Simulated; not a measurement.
Reactions of CH$_{7}$BGeO$_{2}$, SMILES `[CH3][GeH]([OH])[BH]O`.

Program: an electronic-structure code. Geometries: PBE0-D4/def2-TZVP. ΔE: electronic, gas phase. CCSD(T)/CBS adds triple-zeta CCSD(T) − MP2 to the extrapolated MP2 energy (def2 sets, frozen cores). This one scheme is used for every species. Functionals use def2-TZVPP. B3LYP here is the variant with VWN-RPA as its local correlation; programs differ in this. For Ga, Ge, Se outer-core shells are correlated without core-valence functions, which leaves a few kJ/mol of doubt a bond. Scalar relativity is left out up to krypton. Each species was taken in one conformer, which may not be the lowest. Close contacts that the SMILES don't draw, and that count in the energies: N···B 1.92 Å in `B/C=N\BO`; O···Ga 2.46 Å in `[CH3][GaH][BH]CO`.

```csv
reaction,B3LYP-D4 (kJ/mol),HF/CBS(def2) (kJ/mol)
`[CH3][GeH]([OH])[BH]O` + `[Cl][GaH2]` → `[CH3][GeH]([OH])[Cl]` + `O[BH][GaH2]`,42,43
`[CH3][GeH]([OH])[BH]O` + `C=C(F)F` → `C=C(F)BO` + `[CH3][GeH]([OH])[F]`,-192,-211
`[CH3][GeH]([OH])[BH]O` + `N=CCl` → `N=CBO` + `[CH3][GeH]([OH])[Cl]`,-166,-193
`[CH3][GeH]([OH])[BH]O` + `NCS[SiH3]` → `OBCS[SiH3]` + `[CH3][GeH]([NH2])[OH]`,-120,-136
`[CH3][GeH]([OH])[BH]O` + `NCCO` → `OBCCO` + `[CH3][GeH]([NH2])[OH]`,-109,-122
`[CH3][GeH]([OH])[BH]O` + `BC=NB` → `B/C=N\BO` + `[BH2][GeH]([CH3])[OH]`,59,54
`[CH3][GeH]([OH])[BH]O` + `C[BH][GaH][CH3]` → `[BH2][GeH]([CH3])[OH]` + `[CH3][GaH][BH]CO`,224,215
`[CH3][GeH]([OH])[BH]O` + `[SiH3][SeH]` → `[CH3][GeH]([OH])[SeH]` + `OB[SiH3]`,-15,-16
```

(1) Give the CCSD(T)/CBS values in the same order. (Estimate.)

Largest T1 diagnostic: 0.017, for `BC=NB`.

Answers

(1) Computed: 44, -197, -170, -126, -114, 45, 222, -9 kJ/mol.

Wall-clock times of runs on species here (4 to 13 atoms): PBE0-D4/def2-TZVPP single point (22 runs), 0.6 to 7.5 s each on 2 to 4 threads, plus one NVIDIA H100 GPU for one of the runs; PBE0-D4/def2-TZVP vibrational analysis (16 runs), 6 s to 5.4 min each on 2 to 4 threads. They ran on various AMD EPYC, Arm Neoverse and Intel Xeon processors (where recorded). Some hosts and some GPUs were shared, and the program was a development build.
